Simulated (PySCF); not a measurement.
Species: fluoroiodoacetonitrile, C2HFIN.
SMILES: `N#C[C@H](F)I`

The calculation used PBE0-D3(BJ)/def2-SVP geometry optimisation, gas phase, def2 core potentials past Kr in PySCF.

Masses are those of the commonest isotopes; rigid-rotor values at the optimised geometry. 

What are A, B and C (cm⁻¹)?

Ia = 93.49, Ib = 325.67, Ic = 406.92 u·Å²; 505379 MHz·u·Å²/I gives 5406, 1552 and 1242 MHz, that is A = 0.18032, B = 0.05176, C = 0.04143 cm⁻¹.

What kind of rotor is it?

An asymmetric top. Ray's parameter κ = (2B − A − C)/(A − C) = -0.851; −1 is the prolate and +1 the oblate limit.

What does the inertial defect say?

Not planar: Δ = Ic − Ia − Ib = -12.24 u·Å². For a rigid frame Δ = −2 Σ m c², so Σ m c² = 6.12 u·Å² lies off the ab plane: 2.37 from hydrogen and 3.75 from heavier atoms. The atom farthest from that plane is 1.53 Å away.

Give the other two planar moments, Paa and Pbb, and the rms extents of the mass along the axes.

Paa = Σ m a² = (Ib + Ic − Ia)/2 = 319.55 and Pbb = Σ m b² = (Ia + Ic − Ib)/2 = 87.36 u·Å². With the mass M = 184.91 u, the rms extents √(P/M) along a, b and c are 1.31, 0.69, 0.18 Å.

Give the coordinates in the principal-axis frame, origin at the centre of mass.

The sense of each axis is arbitrary; atoms in the order of the calculation.
| atom | mass (u) | a (Å) | b (Å) | c (Å) |
| --- | --- | --- | --- | --- |
| N1 | 14.003 | 2.880 | 1.335 | -0.162 |
| C2 | 12.000 | 2.110 | 0.513 | 0.101 |
| C3 | 12.000 | 1.166 | -0.542 | 0.448 |
| F4 | 18.998 | 1.448 | -1.680 | -0.208 |
| I5 | 126.904 | -0.854 | 0.113 | -0.015 |
| H6 | 1.008 | 1.167 | -0.717 | 1.534 |

Which types of transition are allowed, and where do some lines up to J = 4 fall?

The dipole components are |μa| = 1.71 D, |μb| = 1.16 D, |μc| = 1.57 D. Intensities carry the squares of the components, which stand as 1.00 : 0.46 : 0.84 (a : b : c). Some lines, for components of 0.1 D or more:

| type | branch | J(Ka,Kc) | MHz | lower level (cm⁻¹) |
| --- | --- | --- | --- | --- |
| b | R | 4(1,3) ← 3(2,2) | 648 | 1.094 |
| a | Q | 4(1,3) ← 4(1,4) | 3094 | 1.012 |
| a | R | 3(1,2) ← 2(1,1) | 8834 | 0.429 |
| b | R | 2(1,2) ← 1(0,1) | 9132 | 0.093 |
| c | Q | 3(2,2) ← 3(1,2) | 11109 | 0.723 |
| b | Q | 2(2,1) ← 2(1,2) | 12492 | 0.398 |
| c | R | 3(2,1) ← 2(1,1) | 20033 | 0.429 |
| c | R | 3(3,0) ← 2(2,0) | 28420 | 0.815 |
| c | R | 3(3,1) ← 2(2,1) | 28438 | 0.814 |
| c | R | 4(4,1) ← 3(3,1) | 39242 | 1.763 |

Estimate the classical rotational partition function at 25 K, 200 K and 298.15 K.

Point group C1, symmetry number σ = 1; q = (√π/σ)·√((kT/h)³/(ABC)), k/h = 20836.6 MHz/K: 6530 at 25 K, 148000 at 200 K, 269000 at 298.15 K.

No PBE0-D3(BJ)/def2-SVP frequencies stand behind this structure, so it isn't proved a minimum. These are rigid-rotor constants of the computed structure; measured ground-state constants (B0) also hold zero-point vibration. Quadrupole hyperfine structure (14N, 127I) is left out.

Hardware: one thread of an Arm Neoverse N1, no GPU (shared host). Cost: 50 s, 0.38 GiB resident at most. These figures are those of the optimisation.
